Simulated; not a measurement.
`C[Si](O)(O)[SiH3]` + `C[SiH](O)O[SiH3]` → `C[SiH](O)O[Si](C)(O)O` + `[SiH3][SiH3]`  (redistribution)

Isolated molecules relaxed with PBE0-D4/def2-TZVP; ΔE leaves out vibrations. CBS: MP2 limit from def2 TZ/QZ plus the TZ coupled-cluster correction, frozen cores. DFT in def2-TZVPP. One conformer a species, not always the lowest.

(1) Is it downhill or uphill in electronic energy at CCSD(T)/CBS, and by how much? (Best estimate.)

(2) What do these levels give: PBE-D4, PBE0-D4, ωB97X-V, PBE, PBE0, SCS-MP2/def2-TZVPP, HF/def2-QZVPP, MP2/def2-QZVPP, SCS-MP2/def2-QZVPP, HF/CBS(def2), MP2/CBS(def2), CCSD/CBS(def2)? (Best estimate.)

Largest T1 diagnostic among the species: 0.013.

Answers

(1) The program gave: Downhill: ΔE = -52.9 kJ/mol.

(2) Computed: PBE-D4 -52.7, PBE0-D4 -55.6, ωB97X-V -52.9, PBE -51.1, PBE0 -54.1, SCS-MP2/def2-TZVPP -49.4, HF/def2-QZVPP -51.6, MP2/def2-QZVPP -50.3, SCS-MP2/def2-QZVPP -48.2, HF/CBS(def2) -51.5, MP2/CBS(def2) -49.5, CCSD/CBS(def2) -53.0 kJ/mol.

Wall-clock times of runs on species here: PBE0-D4/def2-TZVP relaxation (4 runs), 6 to 56 s each. They ran on 2 to 3 threads of AMD EPYC 7R13 (where recorded), plus one NVIDIA H100 GPU for 3 of the runs. Some shared hosts and GPUs; development build.
